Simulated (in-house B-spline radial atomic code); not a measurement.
How numerical settings move a run on Ra, [Rn] 7s2. Computed with a B-spline radial code for spherical atoms: Dirac-Kohn-Sham PBE, spherical fractional occupations, Fermi nucleus of rms radius 5.7211 fm.

Command:
```bash
python run_scf.py task.json out
```
Settings of the sound reference run:
```
Z                88
electrons        88
configuration    [Rn] 7s2
hamiltonian      dirac
method           pbe,pbe
spin_polarised   False
nucleus          fermi
rms_radius       5.7211
mass_number      226
atomic_mass      226.0254
speed_of_light   137.036
knot_spacing     0.22
spline_order     8
gauss_points     12
box_radius       50
max_iterations   70
damping          0.5
damped_steps     3
diis_vectors     10
tolerance        1e-08
start            Thomas-Fermi
```

Time taken, with all properties: 3 s on 1 thread of Arm Neoverse N1, with other jobs on the host.

It converges in 11 iterations to -25038.721995 hartree, with 7s1/2 at -3.27904 eV. The other runs change the listed settings, some to values that make no sense; their results aren't properties of the atom or ion. Radii are in bohr (the nuclear one in fm), a minus after a letter asks for a j subshell, and «unchanged» means within 1e-8 hartree. The run stops when the residual is below 10 × tolerance × max(1, Z/10), or a noise floor if that is larger, and the energy moves by less than 1e-8 × √|E| hartree; so very loose and very tight tolerances often act alike.

| changed settings | outcome |
| --- | --- |
| gauss_points = 6 | converged in 11 iterations, energy +5.80e-08 hartree from the reference |
| gauss_points = 5 | converged in 11 iterations, energy -1.56e-06 hartree from the reference |
| damping = 0.2 | converged in 9 iterations, energy unchanged, 7s1/2 level +1.4e-06 eV |
| damping = 0.95 | converged in 11 iterations, energy unchanged, 7s1/2 level +4.9e-07 eV |
| gauss_points = 4 | converged in 11 iterations, energy +4.31e-05 hartree from the reference |
| knot_spacing = 1.4, spline_order = 5, first_knot = 0.0341, max_iterations = 100, damping = 0 | converged in 7 iterations, energy +7.12e+03 hartree from the reference, 7s1/2 level -1.3e+00 eV |
| gauss_points = 16, max_iterations = 75, tolerance = 1e-13 | converged in 11 iterations, energy unchanged |
| method = hf, spin_polarised = True | stopped with error: spin polarisation is not served with the Dirac Hamiltonian |
| box_radius = 200, first_knot = 0.0341, max_iterations = 50, tolerance = 1e-06 | converged in 8 iterations, energy +1.90e+02 hartree from the reference, 7s1/2 level -7.4e-03 eV |
| electrons = 89, configuration = [Rn] 7s3, max_iterations = 75 | stopped with error: shell 7s holds at most 2 electrons |

Question: What happens with spline_order = 6, max_iterations = 5?

Answer: Not converged after 5 iterations, last residual 2.5e-03, last energy +2.29e-04 hartree from the reference.

Question: What happens with electrons = 91, configuration = [Rn] 7s2 8s3, max_iterations = 75?

Answer: Stopped with error: shell 8s holds at most 2 electrons.

Question: What happens with max_iterations = 8, tolerance = 1e-06?

Answer: Converged in 8 iterations, energy unchanged, 7s1/2 level +1.8e-05 eV.

Question: What happens with damping = 0?

Answer: Converged in 10 iterations, energy unchanged, 7s1/2 level +4.5e-06 eV.
